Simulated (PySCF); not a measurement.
# Dipole moment and polarisability of (H2In-mu-OEt)2

Compound: (H2In-mu-OEt)2, C₄H₁₄In₂O₂.
Geometry (PBE0-D3(BJ)/def2-SVP, Å), atoms numbered from 1 in this order:
```
atom  x, y, z in Å
In1   -1.2969   -1.0282   -0.5077
H2    -1.1338   -2.5769   -1.2307
H3    -2.6465   -0.0239   -0.1179
O4     0.2265    0.2660   -1.3558
C5    -0.0655    1.3393   -2.2153
C6     1.1846    1.8580   -2.8934
In7    1.6638    0.4033    0.2649
H8     3.0067   -0.5963   -0.1160
H9     1.4906    1.9635    0.9828
O10    0.1295   -0.8752    1.1243
C11   -0.2837   -0.7679    2.4646
C12   -1.1789   -1.9236    2.8576
H13   -0.7829    1.0028   -2.9876
H14   -0.5625    2.1633   -1.6638
H15    1.9081    2.2388   -2.1518
H16    0.9492    2.6881   -3.5771
H17    1.6738    1.0581   -3.4694
H18    0.6074   -0.7606    3.1205
H19   -0.8111    0.1919    2.6405
H20   -1.4722   -1.8556    3.9164
H21   -2.1066   -1.9272    2.2597
H22   -0.6635   -2.8828    2.6982
```

Level: PBE0/def2-SVPD (PySCF), static field, nuclei fixed, core orbitals frozen in the response. The polarisability tensor in these axes (au):

```
x   130.35   5.80  -3.19
y     5.80 129.18  -7.28
z    -3.19  -7.28 136.28
```

**Question.** What are the eigenvalues, a third of the trace, and Δα (Δα² = ½Σ(αi − αj)² over the three pairs)?

**Answer.** Principal values 122.80, 129.52 and 143.48 au; mean 131.93 au = 19.55 Å³ = 21.75 × 10⁻⁴⁰ C²·m²/J; Δα = 18.28 au (14 % of the mean).

**Question.** What is the dipole moment, and where does it point?

**Answer.** (-0.45, 0.77, 0.31) D, 0.94 D in size, pointing from the negative to the positive side. Measured along this direction, the outermost atoms are H2 and H8 at the negative end and H14 and H19 at the positive end.

**Question.** What would n − 1 = 2πNα be for an ideal gas of these molecules at 500 K and 1 atm, electronic part alone?

**Answer.** N = p/kT = 1.4678 × 10¹⁹ cm⁻³, so n − 1 = 2π × N × 19.55 × 10⁻²⁴ cm³ = 1803 × 10⁻⁶ at long wavelengths, for an ideal gas.

**Question.** Rayleigh depolarisation ratio (linearly polarised light, static tensor)?

**Answer.** ρ = 3Δα²/(45ᾱ² + 4Δα²) = 1002.3/(783294 + 1336.3) = 0.00128.

**Question.** Find the Langevin capture rate constant for H3+ (3.023 u) meeting this molecule (323.907 u), k = 2.342 × 10⁻⁹ cm³/s × √(α in Å³ / reduced mass in u).

**Answer.** The reduced mass is 3.00 u, so k = 5.98 × 10⁻⁹ cm³/s. The formula leaves out the permanent dipole, which adds to the capture rate.

**Question.** How large is μ²/3kT at 298 K beside α?

**Answer.** In Gaussian units μ²/3kT = 7.17 Å³ against 19.55 Å³, a ratio of 0.37; the Debye molar polarisation (4π/3)N_A(α + μ²/3kT) is 67.4 cm³/mol, leaving out the vibrational part.

One conformer (not necessarily the lowest) at the PBE0-D3(BJ)/def2-SVP geometry, without solvent, vibrations or thermal averaging. Atoms past krypton carry effective core potentials; spin–orbit coupling is left out.

The run behind these numbers computed excited states as well. The run took 4.6 min (with the writing of density and orbital grids) on an AMD EPYC with one thread, no GPU, shared host, and the process peaked at 1.5 GiB of memory.
